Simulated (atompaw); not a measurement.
## Cutoff test, Tm (Z = 69), PAW (atompaw)

atompaw 4.2.0.5 input, output lines left out:

```
Tm 69
GGA-PBESOL scalarrelativistic loggrid 2001 logderivrange -6 5 276
6 6 5 4 0 0
6 0 1
6 1 0
5 2 0
4 3 13
0 0 0
c
c
c
c
v
v
c
c
c
v
v
c
c
v
v
3
2.55 2.05 1.75 2.45
n
n
y
2.1
n
y
4.15
n
modrrkj vanderbiltortho sinc
4 1 troulliermartins
1.95
2.05
2.00
2.55
2.55
2.55
0.75
0.75
```

The pseudo-atom Hamiltonian at the reference potential is diagonalised in spherical Bessel functions j_l(qr) that vanish at 20 bohr, with q² up to the cutoff. All-electron valence levels (Ry): 5s -4.4224, 6s -0.6727, 5p -2.4747, 6p -0.4014, 5d -0.4834, 4f -0.7207.

Task: How do the lowest levels (Ry) of each channel move with the cutoff, and are there ghosts?

Result:

| cutoff (Ry) | s #1 | s #2 | p #1 | p #2 | p #3 | d #1 | f #1 | Σ f·Δε (mRy) |
| --- | --- | --- | --- | --- | --- | --- | --- | --- |
| 8 | -4.3982 | -0.6663 | -2.2208 | -0.3901 | -0.1294 | -0.4679 | -0.0714 | 10011.7 |
| 25 | -4.4223 | -0.6727 | -2.4743 | -0.4014 | -0.1325 | -0.4834 | -0.0717 | 8433.6 |
| 50 | -4.4224 | -0.6727 | -2.4747 | -0.4014 | -0.1325 | -0.4834 | -0.0718 | 8429.1 |
| 100 | -4.4224 | -0.6727 | -2.4747 | -0.4014 | -0.1325 | -0.4834 | -0.0783 | 8344.1 |
| 180 | -4.4224 | -0.6727 | -2.4747 | -0.4014 | -0.1325 | -0.4834 | -0.6910 | 379.1 |
| 400 | -4.4224 | -0.6727 | -2.4747 | -0.4014 | -0.1325 | -0.4834 | -0.7202 | 0.0 |

Result: no extra level below or beside the all-electron valence levels (s, p, d, f tested); 10 mRy is reached at 260 Ry and 1 mRy at over 300 Ry.

The atompaw run behind this took 19 s of wall time on one thread (processor not recorded).
